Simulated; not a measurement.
A set of 12 reactions (group exchange), with CCSD(T)/CBS values in kJ/mol:

```csv
reaction,ΔE
`[OH][GeH2][SeH]` + `CC#N` → `N#CC[SeH]` + `[OH][GeH3]`,135.0
`[SiH3][SiH]1CCS1` + `C=C(F)Br` → `C1CS[SiH2]1` + `F/C(Br)=C\[SiH3]`,-3.7
`B[CH2][AlH][GeH3]` + `C=C(O)Br` → `C=[C]([GeH3])Br` + `B[CH2][AlH][OH]`,-177.5
`CSB(Cl)Cl` + `NC[SiH2][GeH3]` → `ClB(Cl)[SiH2][GeH3]` + `CSCN`,99.7
`OC[SiH](O)[SiH3]` + `[SiH3]Br` → `OC[SiH2]Br` + `O[SiH2][SiH3]`,-3.5
`C=NBI` + `C=C` → `C=CBI` + `C=N`,73.5
`OB(O)S` + `CC(O)(S)S` → `CB(O)S` + `OC(O)(S)S`,138.9
`[CH3][Ga]([F])[SiH3]` + `C=N` → `N=[CH][Ga]([F])[SiH3]` + CH₄,7.4
`C=[N][SnH3]` + `FBF` → `F[B](F)[SnH3]` + `C=N`,7.0
`CCO[Si](F)(OCC)OCC` + CH₄ → `CCO[Si](C)(OCC)OCC` + H–F,162.0
`[Cl][Al]([Cl])[SeH]` + `C=[N][AlH2]` → `[AlH2]/[N]=C\[SeH]` + `[Cl][AlH][Cl]`,127.9
`[AgH]` + `[Li][I]` → `[Li][Ag]` + HI,84.3
```

Calculated with an electronic-structure code (gas phase, PBE0-D4/def2-TZVP geometries, no zero-point term in ΔE). CCSD(T)/CBS is the MP2 limit (def2-TZVPP, def2-QZVPP) plus CCSD(T) − MP2 in def2-TZVPP, frozen cores. This one scheme is used for every species. Double bonds are as drawn, so ΔE can hold a change between cis and trans. Functionals use def2-TZVPP. B3LYP here is the variant with VWN-RPA as its local correlation; programs differ in this. def2 core potentials past Kr. For Ag, Br, Ga, Ge, I, Li, Se, Sn outer-core shells are correlated without core-valence functions, which leaves a few kJ/mol of doubt a bond. Scalar relativity is left out up to krypton. Each species was taken in one conformer, which may not be the lowest.

Q: Give the mean, mean absolute and largest difference (level minus CCSD(T)/CBS, kJ/mol) for: PBE0-D4, ωB97X-V, ωB97M-V, PBE, r2SCAN, B3LYP, SCS-MP2/def2-TZVPP, CCSD/def2-TZVPP, HF/def2-QZVPP, MP2/def2-QZVPP, SCS-MP2/def2-QZVPP, HF/CBS(def2), MP2/CBS(def2), CCSD/CBS(def2). (Estimate.)

A: the program gave:
| level | mean | mean absolute | largest |
| --- | --- | --- | --- |
| PBE0-D4 | 1.7 | 7.8 | 28.9 |
| ωB97X-V | 2.0 | 5.8 | 24.0 |
| ωB97M-V | 1.3 | 4.9 | 14.7 |
| PBE | -0.8 | 10.9 | 35.4 |
| r2SCAN | 2.4 | 7.4 | 18.6 |
| B3LYP | 0.6 | 6.7 | 16.3 |
| SCS-MP2/def2-TZVPP | -0.5 | 5.0 | -10.0 |
| CCSD/def2-TZVPP | 0.0 | 2.0 | 5.9 |
| HF/def2-QZVPP | 6.0 | 9.1 | 35.4 |
| MP2/def2-QZVPP | 0.6 | 4.6 | -12.3 |
| SCS-MP2/def2-QZVPP | 0.2 | 4.9 | -11.7 |
| HF/CBS(def2) | 6.0 | 9.2 | 35.7 |
| MP2/CBS(def2) | 1.0 | 4.8 | -12.5 |
| CCSD/CBS(def2) | 1.1 | 1.6 | 4.6 |

The largest T1 diagnostic in the set is 0.028, for `[Li][Ag]` (customary mark 0.02).

CCSD(T)/CBS is a level of theory with its own doubt, and the functionals carry their triple-zeta basis error, so these figures describe this set and don't rank the functionals.

Wall times of runs on species here (2 to 29 atoms): PBE0-D4/def2-TZVPP single point (45 runs), 0.15 to 29 s each on 2 to 6 threads, plus one NVIDIA H100 GPU for 3 of the runs; wB97M-V/def2-TZVPP single point (45 runs), 0.55 to 19 s each on 2 to 6 threads, plus one NVIDIA H100 GPU for 3 of the runs; MP2/def2-QZVPP single point (31 runs), 4.2 to 49 s each on 2 to 6 threads, plus one NVIDIA H100 GPU for 3 of the runs; PBE0-D4/def2-TZVP vibrational analysis (34 runs), 1.2 s to 3.6 min each on 2 to 4 threads. They ran on various AMD EPYC, Arm Neoverse and Intel Xeon processors (where recorded). Some hosts and some GPUs were shared, and the program was a development build.
